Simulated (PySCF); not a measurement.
# NMR parameters of cyclo-(Cl2SnNH)4

cyclo-(Cl2SnNH)4, Cl8H4N4Sn4, point group C1.

Bonds: Sn1-Cl2, Sn1-Cl3, Sn1-N4, Sn1-N16, N4-Sn5, Sn5-Cl6, Sn5-Cl7, Sn5-N8, N8-Sn9, Sn9-Cl10, Sn9-Cl11, Sn9-N12, N12-Sn13, Sn13-Cl14, Sn13-Cl15, Sn13-N16. N4 carries H17; N8 carries H18; N12 carries H19; N16 carries H20.

GIAO calculations in PySCF 2.14.0 with density-fitted response routines on the PBE0-D3(BJ)/def2-SVP structure: isolated species, scalar relativity only through the core potential, equivalent atoms averaged; basis pcSseg-1 (def2-TZVP on Sn).

Task: Give the isotropic shieldings (ppm) with PBE0.

Result: 
| atoms | environment | PBE0 |
| --- | --- | --- |
| Cl2/Cl3/Cl6/Cl7/Cl10/Cl11/Cl14/Cl15 | chlorine bonded to Sn | 844 |
| N4/N8/N12/N16 | nitrogen bonded to 2 Sn, H | 189.4 |
| H17/H18/H19/H20 | hydrogen on a nitrogen bonded to 2 Sn | 29.35 |
| HOMO–LUMO gap (eV) | – | 5.35 |

Task: And the chemical shifts, against references computed in the same way?

Result: 
```csv
atoms,"nucleus, reference",PBE0
Cl2/Cl3/Cl6/Cl7/Cl10/Cl11/Cl14/Cl15,"$^{35}$Cl, HCl",100
N4/N8/N12/N16,"$^{15}$N, NH3",76.3
H17/H18/H19/H20,"$^{1}$H, TMS",1.92
```

Sn is described by an effective core potential, so it has no shielding of its own here; spin–orbit effects on the atoms bonded to it, which can be large, are absent, and the values of these neighbours are rough. The averaged Cl atoms aren't alike in the static structure (σ from 834 to 850 ppm); the average presumes fast exchange among these sites. Experimental scales use liquid or dissolved standards, which lie at an offset from isolated NH3 (liquid NH3: subtract about 20 ppm).

Cost: a run of the PBE0/pcSseg-1 Sn:def2-TZVP NMR shielding calculation behind this (20 atoms in its input) needed 5.7 min (wall time) on 2 threads of AMD EPYC 7R43, with a peak memory of 5.2 GiB. The host was shared with other jobs.
